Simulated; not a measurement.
Cost and result up the ladder for `Sc1ccc(C#Cc2ccc(C#Cc3ccccc3)cc2)cc1` (37 atoms). The state is a singlet with charge 0. Geometry: r2SCAN-D4/def2-SVP.

The program on 2 threads of AMD EPYC 7R13 on a shared host and a share (18 GiB) of an NVIDIA H100 80GB HBM3. Times are rough, and most runs start from the orbitals of an earlier one. CAM-B3LYP-D4/def2-TZVP serves as the yardstick here, not as an exact answer. Differences are given only for rows in sets of like size (and for xTB, whose basis is part of the method), since another set adds its own error. Binding counts from free atoms at the same level (S triplet, C triplet, H doublet; other spins of the atoms weren't run), without zero-point energy or a counterpoise term.

B3LYP takes the VWN-RPA correlation. Correlated methods freeze 27 core orbitals. The rows differ in basis, and correlated rows in double-zeta sets carry the largest basis error. Single mean-field runs in def2-TZVP are fitted with def2-universal-jkfit.

Correlated methods converge slowly with the basis, most of all in double-zeta sets.

```json
{"level": "CAM-B3LYP-D4/def2-TZVP", "functions": "803", "binding energy per atom (eV)": "5.30", "difference from CAM-B3LYP-D4/def2-TZVP (eV)": "0.00", "remarks": "–"}
{"level": "PBE-D4/def2-TZVP (with forces)", "functions": "803", "binding energy per atom (eV)": "5.53", "difference from CAM-B3LYP-D4/def2-TZVP (eV)": "0.23", "remarks": "–"}
{"level": "PBE0-D4/def2-SVP", "functions": "396", "binding energy per atom (eV)": "5.48", "difference from CAM-B3LYP-D4/def2-TZVP (eV)": "–", "remarks": "–"}
{"level": "r2SCAN0-D4/def2-TZVP", "functions": "803", "binding energy per atom (eV)": "5.24", "difference from CAM-B3LYP-D4/def2-TZVP (eV)": "-0.06", "remarks": "–"}
{"level": "MP2/def2-SVP", "functions": "396", "binding energy per atom (eV)": "5.26", "difference from CAM-B3LYP-D4/def2-TZVP (eV)": "–", "remarks": "restricted SCF unstable"}
{"level": "PBE0-D4/def2-TZVP (with forces)", "functions": "803", "binding energy per atom (eV)": "5.40", "difference from CAM-B3LYP-D4/def2-TZVP (eV)": "0.10", "remarks": "–"}
{"level": "r2SCAN-D4/def2-TZVP", "functions": "803", "binding energy per atom (eV)": "5.34", "difference from CAM-B3LYP-D4/def2-TZVP (eV)": "0.04", "remarks": "–"}
{"level": "B3LYP-D4/def2-TZVP", "functions": "803", "binding energy per atom (eV)": "5.30", "difference from CAM-B3LYP-D4/def2-TZVP (eV)": "0.00", "remarks": "–"}
{"level": "PBE-D4/def2-SVP", "functions": "396", "binding energy per atom (eV)": "5.61", "difference from CAM-B3LYP-D4/def2-TZVP (eV)": "–", "remarks": "–"}
```

Question: Estimate how long each takes.

Answer: PBE-D4/def2-TZVP (with forces) 11 s; PBE-D4/def2-SVP 11 s; MP2/def2-SVP 11 s; PBE0-D4/def2-SVP 11 s; r2SCAN-D4/def2-TZVP 12 s; B3LYP-D4/def2-TZVP 12 s; CAM-B3LYP-D4/def2-TZVP 12 s; r2SCAN0-D4/def2-TZVP 13 s; PBE0-D4/def2-TZVP (with forces) 15 s. On shared hardware such times vary by a factor of up to 3.
